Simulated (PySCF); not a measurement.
CH6ClFOSi2, SMILES C[SiH2][Si@](O)(F)Cl. Atoms are numbered in the order given.

```xyz
12

C      2.2795     1.5166    -0.2218
Si     1.7841    -0.3029    -0.2371
Si    -0.4729    -0.4142     0.3204
O     -0.6849     0.1363     1.8612
F     -1.1118    -1.9041     0.1870
Cl    -1.5653     0.7676    -1.0049
H      2.1591     1.9359     0.7892
H      1.6359     2.0871    -0.9093
H      3.3276     1.6470    -0.5326
H      2.5814    -1.1051     0.7357
H      1.9416    -0.8987    -1.5957
H     -1.5836     0.2721     2.1889
```

The structure is a stationary point at B3LYP-D3(BJ)/def2-SVP. The structure was generated by enumeration; whether it is a known compound was not checked. The values are those of a single conformer.

Computed with PBE/def2-TZVP run with PySCF.

ESP charges are fitted to the potential on shells at 1.4 to 2.0 van der Waals radii. Atomic charges (e):

| atom | Löwdin | meta-Löwdin | IAO | ESP fit | Mulliken |
|---|---|---|---|---|---|
| C1 | -0.47 | -0.57 | -0.71 | -0.64 | -0.47 |
| Si2 | 0.16 | 0.32 | 0.42 | 0.42 | 0.06 |
| Si3 | -0.40 | 1.10 | 1.20 | 0.37 | 0.64 |
| O4 | -0.09 | -0.71 | -0.76 | -0.57 | -0.46 |
| F5 | 0.02 | -0.48 | -0.51 | -0.22 | -0.27 |
| Cl6 | 0.22 | -0.30 | -0.33 | -0.16 | -0.23 |
| H7 | 0.14 | 0.14 | 0.17 | 0.19 | 0.15 |
| H8 | 0.14 | 0.14 | 0.17 | 0.17 | 0.15 |
| H9 | 0.13 | 0.14 | 0.17 | 0.18 | 0.14 |
| H10 | -0.02 | -0.06 | -0.09 | -0.08 | -0.01 |
| H11 | -0.01 | -0.06 | -0.09 | -0.10 | -0.01 |
| H12 | 0.18 | 0.36 | 0.37 | 0.44 | 0.32 |

Computed Mayer and Wiberg (Löwdin basis) orders of the bonds:
| bond | Mayer | Wiberg |
|---|---|---|
| C1–Si2 | 1.02 | 1.27 |
| Si2–Si3 | 0.92 | 1.03 |
| Si3–O4 | 1.27 | 1.73 |
| Si3–F5 | 1.15 | 1.72 |
| Si3–Cl6 | 1.13 | 1.77 |
| C1–H7 | 0.94 | 0.90 |
| C1–H8 | 0.94 | 0.90 |
| C1–H9 | 0.94 | 0.90 |
| Si2–H10 | 0.93 | 0.92 |
| Si2–H11 | 0.94 | 0.91 |
| O4–H12 | 0.87 | 1.01 |
